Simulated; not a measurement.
Program: an electronic-structure code.

Input file:

```yaml
crystal:
  periodic: [false, false, false]
  atoms:
    - { symbol: W, position_ang: [0.034529, -0.40246, -0.346767] }
    - { symbol: O, position_ang: [0.689215, -0.268193, 1.325787] }
    - { symbol: H, position_ang: [0.973813, 0.268871, 2.061027] }
    - { symbol: Cl, position_ang: [1.818149, -1.608422, -1.259425] }
    - { symbol: Cl, position_ang: [-0.020616, 1.948606, -0.193811] }
    - { symbol: H, position_ang: [-1.570164, -0.23663, 0.032165] }
    - { symbol: Cl, position_ang: [-0.951134, -2.498313, 0.038596] }
    - { symbol: Cl, position_ang: [-0.751482, -0.026314, -2.485349] }
    - { symbol: Br, position_ang: [1.425448, 2.302138, 3.693139] }
    - { symbol: H, position_ang: [0.906443, 3.149619, 2.693437] }
basis:
  gaussian: { orbitals: def2-SVP }
hamiltonian:
  xc: hf
neb:
  order_check: false
  images: 5
  f_tol: 0.05
  max_iterations: 8
  spring: 0.5
  final_atoms:
    - { symbol: W, position: [0.05242588, -0.65756158, -0.34102927] }
    - { symbol: O, position: [0.27310943, -0.53578964, 1.88504174] }
    - { symbol: H, position: [-0.11491391, -1.22462609, 2.41267882] }
    - { symbol: Cl, position: [2.39115393, -0.51844752, -0.19298624] }
    - { symbol: Cl, position: [-0.28576772, 4.21860454, 1.46382169] }
    - { symbol: H, position: [-0.87341107, 0.6587222, 0.12940206] }
    - { symbol: Cl, position: [-0.7313012, -2.78771514, 0.24747853] }
    - { symbol: Cl, position: [-0.66550174, -0.06163209, -2.43589608] }
    - { symbol: Br, position: [1.38644042, 3.8398287, 0.14726429] }
    - { symbol: H, position: [1.12196697, -0.3024814, 2.24302346] }
  initial_path: idpp
```

Run as:

```bash
$ dft run input.yaml --threads 4 --pin off --max-ram 5120MiB --backend cpu --events-out ev --progress --plain --runs-dir out
```

Problem. What does the program answer?

Solution. The program refused the input.

```
Error: 10 input errors — fix all and re-run
  1. invalid value for `neb.final_atoms`: atom 0 takes position alone, and under basis.gaussian position_ang alone
  2. invalid value for `neb.final_atoms`: atom 1 takes position alone, and under basis.gaussian position_ang alone
  3. invalid value for `neb.final_atoms`: atom 2 takes position alone, and under basis.gaussian position_ang alone
  4. invalid value for `neb.final_atoms`: atom 3 takes position alone, and under basis.gaussian position_ang alone
  5. invalid value for `neb.final_atoms`: atom 4 takes position alone, and under basis.gaussian position_ang alone
  6. invalid value for `neb.final_atoms`: atom 5 takes position alone, and under basis.gaussian position_ang alone
  7. invalid value for `neb.final_atoms`: atom 6 takes position alone, and under basis.gaussian position_ang alone
  8. invalid value for `neb.final_atoms`: atom 7 takes position alone, and under basis.gaussian position_ang alone
  9. invalid value for `neb.final_atoms`: atom 8 takes position alone, and under basis.gaussian position_ang alone
 10. invalid value for `neb.final_atoms`: atom 9 takes position alone, and under basis.gaussian position_ang alone
```

Time and hardware: the run behind this (10 atoms in its input) lasted 0.04 s of wall time on 4 threads of Arm Neoverse N1. The host was shared with other jobs. The program was a development build.
